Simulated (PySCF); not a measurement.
Below is a simulated gas-phase P 2p photoelectron spectrum of `C=[CH][GeH2][PH2]`.

Every computed line was given a Gaussian of 0.8 eV full width at half maximum and an area set by the number of equivalent atoms (split 2:1 within a doublet); the highest printed point is 100. Theory: PySCF 2.14.0, delta-SCF UKS SCAN, pcX-2 on the ionised atom, pcseg-1 elsewhere, spin-free X2C.

(binding energy (eV), intensity): (135.0, 0), (135.1, 1), (135.2, 2), (135.3, 4), (135.4, 9), (135.5, 16), (135.6, 27), (135.7, 41), (135.8, 58), (135.9, 75), (136.0, 90), (136.1, 99), (136.2, 100), (136.3, 94), (136.4, 84), (136.5, 72), (136.6, 62), (136.7, 56), (136.8, 54), (136.9, 54), (137.0, 53), (137.1, 51), (137.2, 45), (137.3, 37), (137.4, 28), (137.5, 20), (137.6, 13), (137.7, 8), (137.8, 4), (137.9, 2), (138.0, 1), (138.1, 0), (138.2, 0)

Question: Count the maxima, the lines and the sites behind this envelope.

Answer: The curve has 1 maximum (at 136.2 eV). Under it lie 2 lines from 1 inequivalent phosphorus site, drawn as a 2p3/2, 2p1/2 pair. At this width some lines have no maximum of their own.

Question: Decompose the envelope and assign each component. Numbering: `[CH2:1]=[CH:2][GeH2:3][PH2:4]`.

Answer: 
```tsv
position (eV)	relative area	line	atoms	environment
136.15	0.67	P 2p3/2	P4	three-coordinate phosphorus
137.04	0.33	P 2p1/2	P4	three-coordinate phosphorus
```

No satellites, vibrations or lifetime broadening are included. 2p3/2 and 2p1/2 are the ΔSCF energy of one spin-free 2p hole plus the eigenvalues of a spin–orbit and ligand-field matrix of the shell. 2p1/2 minus 2p3/2 (ligand field included): P 0.89 eV. Isolated species at its PBE0-D3(BJ)/def2-SVP geometry (one conformer only).

Conformer computed: `[CH2:1]=[CH:2][GeH2:3][PH2:4]`: C1–C2–Ge3–P4 -114°, H–P4–Ge3–C2 41°, H–P4–Ge3–C2 -53°.

The PySCF run behind this (11 atoms in its input) took 64 s on one thread (processor not recorded).
